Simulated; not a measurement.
Rf5+, 99 electrons, occupied as [Rn] 5f13. All-electron calculation, Dirac Kohn-Sham, PBE, spin-unpolarised, spherical densities, point nucleus; open shells are shared between the two j in proportion to 2j + 1. Program: a radial shooting solver on a logarithmic mesh with Libxc functionals.

Normalised radial functions P(r) = r R(r) (large component), r in bohr:

r           5d3/2
0.002397   0.0011
0.002769   0.0014
0.003198   0.0020
0.003693   0.0027
0.004265   0.0038
0.004965   0.0053
0.005734   0.0074
0.006622   0.0102
0.007648   0.0142
0.008832   0.0197
0.0102     0.0272
0.01178    0.0375
0.01371    0.0524
0.01584    0.0714
0.01829    0.0965
0.02112    0.1291
0.0244     0.1705
0.02817    0.2218
0.0328     0.2867
0.03788    0.3570
0.04375    0.4320
0.05052    0.5048
0.05835    0.5647
0.06738    0.5969
0.07845    0.5817
0.0906     0.5030
0.1046     0.3501
0.1208     0.1237
0.1395    -0.1567
0.1612    -0.4498
0.1876    -0.7063
0.2167    -0.8280
0.2502    -0.7750
0.289     -0.5255
0.3338    -0.1075
0.3855     0.4019
0.4452     0.8940
0.5182     1.2759
0.5985     1.4337
0.6912     1.3835
0.7982     1.1746
0.9219     0.8869
1.065      0.5979
1.239      0.3479
1.431      0.1838
1.653      0.0850
1.909      0.0338
2.205      0.0114
2.546      0.0032
2.964      0.0006
3.424      0.0001
3.954      0.0000
4.566      0.0000

5d3/2: eigenvalue -238.50 eV, 2 radial nodes at r = 0.129, 0.344 bohr, <r> = 0.672 bohr, 90 % of the charge inside 0.972 bohr.

The calculation behind this took 0.24 s (wall time) on one thread (processor not recorded).
